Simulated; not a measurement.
Ligand exchange: In(CH3)(SH)2 + CH4S2 → In(SH)3 + C2H6S

Species: In(CH3)(SH)2, singlet; CH4S2 (methyl hydrodisulfide) `CSS`, singlet; In(SH)3, singlet; C2H6S (dimethyl sulfide) `CSC`, singlet. The partners trade CH3 for SH: In–CH3 and S–SH bonds give way to In–SH and S–CH3.

Shapes, held fixed at every level: PBE0-D4/def2-TZVP. Flexible molecules stand in one conformer, not always the lowest. Programs: an electronic-structure code. Electronic energies: no zero-point or thermal term.

Question: Estimate ΔE of this reaction.

Answer: The highest level, CCSD(T)/def2-TZVPP, gives ΔE = -83.4 kJ/mol; the levels span -83.7 to -72.7. The column of differences is taken from that level and isn't an error. No measured value is set beside it here. For atoms past krypton def2 sets carry core potentials with scalar relativity. Outer-core shells of In are correlated, in sets that cover them unevenly. Core time is wall time times threads, on shared x86 and Arm servers, and rough.

```tsv
level	kind	ΔE (kJ/mol)	less CCSD(T)/def2-TZVPP	core time (sum over the molecules)
SPW92/def2-TZVPP	LDA	-72.7	+10.7	13 s
PBE-D4/def2-TZVPP	GGA	-73.0	+10.4	24 s
B3LYP-D4/def2-TZVPP	global hybrid	-78.6	+4.8	49 s
PBE0-D4/def2-TZVPP	global hybrid	-80.1	+3.3	32 s
r2SCAN0-D4/def2-TZVPP	global hybrid	-83.7	-0.3	50 s
wB97X-V/def2-TZVPP	range-separated hybrid	-82.7	+0.7	75 s
CCSD(T)/def2-TZVPP	coupled cluster or CI	-83.4	0.0	12 min
```

Time and hardware: 31 timed runs behind this (inputs of 7 to 9 atoms) took 0.85 s to 1.7 min of wall time each (median 3.1 s), on 2 to 4 threads of Intel Xeon Platinum 8375C or Intel Xeon Platinum 8488C (where recorded). Some hosts were shared with other jobs. The program was a development build.
